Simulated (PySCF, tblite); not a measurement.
Isomers of C4H7F2NSi, one GFN2-xTB conformer each. Single-point energies are computed at PBE0/pcSseg-1 (PySCF, gas phase, no added dispersion term), electronic only.

Problem. Rank them by PBE0/pcSseg-1 energy, lowest first (kJ/mol).
A. `[F:1][C:2]1([F:3])[CH:4]=[CH:5][CH2:6][NH:7][SiH2:8]1` with F1–C2–C4–C5 99°, C4–C5–C6–N7 4°, C5–C6–N7–Si8 20°, C6–N7–Si8–C2 -37°
B. `[F:1][CH:2]([F:3])/[CH:4]=[C:5]1/[CH2:6][NH:7][SiH2:8]1` with F1–C2–C4–C5 -9°
C. `[CH3:1][CH2:2][C@@:3]([F:4])([C:5]#[N:6])[SiH2:7][F:8]` with C1–C2–C3–F4 180°, C2–C3–Si7–F8 33°

Solution. C (0.0), A (86.4), B (143.9).

As drawn, the lowest has a C≡N group and an Si–F bond, which the highest lacks; the highest has a four-membered ring, an N–H bond and two fluorines on one carbon, which the lowest lacks. GFN2-xTB itself gives, in the same order: 0.0, 65.9, 129.9. Both levels put the same isomer lowest; measured from each level's own lowest isomer, the values differ by up to 20.5 kJ/mol (FC1(F)C=CCN[SiH2]1: 65.9 against 86.4).

Problem. Which frontier levels, dipoles and rotational constants go with these structures?

Solution. 
| SMILES | HOMO (eV, PBE0/pcSseg-1) | LUMO (eV) | dipole (D) | A, B, C (MHz) |
| --- | --- | --- | --- | --- |
| CC[C@@](F)(C#N)[SiH2]F | -8.98 | -0.57 | 2.41 | 2062, 1352, 1167 |
| FC1(F)C=CCN[SiH2]1 | -7.11 | -0.27 | 4.00 | 2512, 1593, 1227 |
| FC(F)/C=C1/CN[SiH2]1 | -6.73 | -0.60 | 2.58 | 3562, 1045, 875.4 |

Problem. What happens when harmonic zero-point energies from GFN2-xTB frequencies are added?

Solution. 
| SMILES | ZPE (kJ/mol) | electronic (kJ/mol) | with ZPE (kJ/mol) |
| --- | --- | --- | --- |
| CC[C@@](F)(C#N)[SiH2]F | 268.2 | 0.0 | 0.0 |
| FC1(F)C=CCN[SiH2]1 | 270.0 | 86.4 | 88.2 |
| FC(F)/C=C1/CN[SiH2]1 | 266.9 | 143.9 | 142.6 |

The zero-point energies span 3.1 kJ/mol. The order is unchanged.

Wall time of the runs with 15 atoms in the input: PBE0/pcSseg-1 NMR shielding in PySCF (3 runs), 26 to 77 s each. They ran on one thread of Arm Neoverse V1 or Intel Xeon at 2.5 GHz. Each time covers all that its run computed. The hosts were shared with other jobs, which can slow a run.
